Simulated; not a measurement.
Values are calculated unless marked as measured or tabulated.
Task: All-electron atom: Es3+ in [Rn] 5f8 6d1 7p1 (not the ground configuration). Level of theory: scalar-relativistic Kohn-Sham, BLYP, spin-polarised, spherical densities, point nucleus; open shells are filled with parallel spins first (spin-orbit coupling, left out, can overturn this in heavy ions) (a radial shooting solver on a logarithmic mesh with Libxc functionals). Some entries of the table are withheld. Estimate them.

| orbital | occ. | eigenvalue (eV) | <r^2> (bohr^2) | <r> (bohr) |
|---|---|---|---|---|
| 1s up | 1 | -139432.4 | 0.0002103 | 0.01216 |
| 1s down | 1 | -139432.4 | 0.0002103 | 0.01216 |
| 2s up | 1 | -26867.89 | 0.003112 | 0.05104 |
| 2s down | 1 | -26867.82 | 0.003112 | 0.05104 |
| 2p up | 3 | -21649.48 | 0.002917 | 0.04873 |
| 2p down | 3 | -21649.42 | 0.002917 | 0.04873 |
| 3s up | 1 | -6973.400 | 0.01999 | 0.1320 |
| 3s down | 1 | -6972.455 | 0.01999 | 0.1320 |
| 3p up | 3 | -5551.168 | 0.02219 | 0.1382 |
| 3p down | 3 | -5550.161 | 0.02219 | 0.1382 |
| 3d up | 5 | -4466.014 | 0.01861 | 0.1262 |
| 3d down | 5 | -4465.205 | 0.01861 | 0.1262 |
| 4s up | 1 | -1883.933 | 0.09081 | 0.2837 |
| 4s down | 1 | -1883.304 | 0.09083 | 0.2837 |
| 4p up | 3 | -1421.414 | 0.1086 | 0.3093 |
| 4p down | 3 | -1420.890 | 0.1086 | 0.3093 |
| 4d up | 5 | -1008.243 | 0.1175 | 0.3197 |
| 4d down | 5 | -1007.653 | 0.1174 | 0.3197 |
| 4f up | 7 | -587.9207 | 0.1117 | 0.3100 |
| 4f down | 7 | -586.9975 | 0.1116 | 0.3099 |
| 5s up | 1 | -467.5645 | 0.3719 | 0.5769 |
| 5s down | 1 | -464.6657 | 0.3704 | 0.5757 |
| 5p up | 3 | -319.8186 | 0.4793 | 0.6537 |
| 5p down | 3 | -316.1732 | 0.4772 | 0.6522 |
| 5d up | 5 | -178.5846 | 0.6415 | 0.7523 |
| 5d down | 5 | -174.4388 | 0.6398 | 0.7510 |
| 6s up | 1 | -99.8153 | 1.684 | 1.229 |
| 6s down | 1 | -96.2302 | 1.709 | 1.238 |
| 6p up | 3 | -62.3597 | 2.532 | 1.504 |
| 6p down | 3 | -59.5896 | 2.594 | 1.522 |
| 5f up | 7 | (1) | 1.239 | 1.023 |
| 5f down | 1 | (2) | 1.278 | 1.036 |
| 6d up | 1 | -29.8721 | 5.073 | 2.116 |
| 6d down | 0 | -28.1299 | 5.271 | 2.158 |
| 7p up | 1 | -20.5165 | 13.24 | (3) |

Result: 
(1) 5f up eigenvalue (eV): -48.3502
(2) 5f down eigenvalue (eV): -44.2593
(3) 7p up <r> (bohr): 3.457

Cost: the calculation behind this took 0.52 s of wall time on one thread (processor not recorded).
